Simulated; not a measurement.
Reactions of CH6AlFOSi (`[OH][Al]([F])[CH2][SiH3]`).

Computed with an electronic-structure code on PBE0-D4/def2-TZVP structures; ΔE is electronic, products minus reactants. CCSD(T)/CBS adds triple-zeta CCSD(T) − MP2 to the extrapolated MP2 energy (def2 sets, frozen cores). This one scheme is used for every species. DFT in def2-TZVPP. B3LYP here is the variant with VWN-RPA as its local correlation; programs differ in this. Triplets are unrestricted, without spin–orbit coupling. For Ge outer-core shells are correlated without core-valence functions, which leaves a few kJ/mol of doubt a bond. Scalar relativity is left out up to krypton. One conformer a species, not always the lowest.

```tsv
reaction	CCSD(T)/CBS(def2) (kcal/mol)
`[OH][Al]([F])[CH2][SiH3]` + `N=CCl` → `[SiH3]/N=C/Cl` + `[CH3][Al]([OH])[F]`	?
`[OH][Al]([F])[CH2][SiH3]` + `O[SiH3]` → `[OH][Al]([F])[O][SiH3]` + `C[SiH3]`	?
`[OH][Al]([F])[CH2][SiH3]` + `N[SiH2]O[SiH3]` → `N[SiH2]O[SiH2][SiH3]` + `[CH3][Al]([OH])[F]`	?
`[OH][Al]([F])[CH2][SiH3]` + `[NH2][GeH2][OH]` → `[OH][GeH2][NH][SiH3]` + `[CH3][Al]([OH])[F]`	-13.3
`[OH][Al]([F])[CH2][SiH3]` → `[CH2]` (triplet) + `[OH][Al]([F])[SiH3]`	115.3
`[OH][Al]([F])[CH2][SiH3]` + CH₄ → `[CH3][Al]([F])[CH2][SiH3]` + H₂O	34.0
`[OH][Al]([F])[CH2][SiH3]` → `F[CH2][AlH][O][SiH3]`	52.8
`[OH][Al]([F])[CH2][SiH3]` → `[CH3][Al]([OH])[F]` + `[SiH2]`	58.3
`[OH][Al]([F])[CH2][SiH3]` + NH₃ → `[NH2][Al]([OH])[CH2][SiH3]` + H–F	23.6
`[OH][Al]([F])[CH2][SiH3]` → `[CH3][Al]([OH])[SiH2]F`	19.6
```

Fill in the missing values. (An estimate is asked.)

The calculation gave: `[OH][Al]([F])[CH2][SiH3]` + `N=CCl` → `[SiH3]/N=C/Cl` + `[CH3][Al]([OH])[F]`: -8.9 kcal/mol; `[OH][Al]([F])[CH2][SiH3]` + `O[SiH3]` → `[OH][Al]([F])[O][SiH3]` + `C[SiH3]`: -32.9 kcal/mol; `[OH][Al]([F])[CH2][SiH3]` + `N[SiH2]O[SiH3]` → `N[SiH2]O[SiH2][SiH3]` + `[CH3][Al]([OH])[F]`: +2.3 kcal/mol.

Largest T1 diagnostic: 0.014, for `[SiH2]`.

Wall-clock times of runs on species here (2 to 14 atoms): PBE0-D4/def2-TZVPP single point (22 runs), 0.15 to 6.5 s each on 2 to 4 threads, plus one NVIDIA H100 GPU for one of the runs; CCSD(T)/def2-TZVPP single point (22 runs), 0.25 s to 6.4 min each on 2 to 4 threads, plus one NVIDIA H100 GPU for one of the runs. They ran on various AMD EPYC and Arm Neoverse processors (where recorded). Some hosts and some GPUs were shared, and the program was a development build.
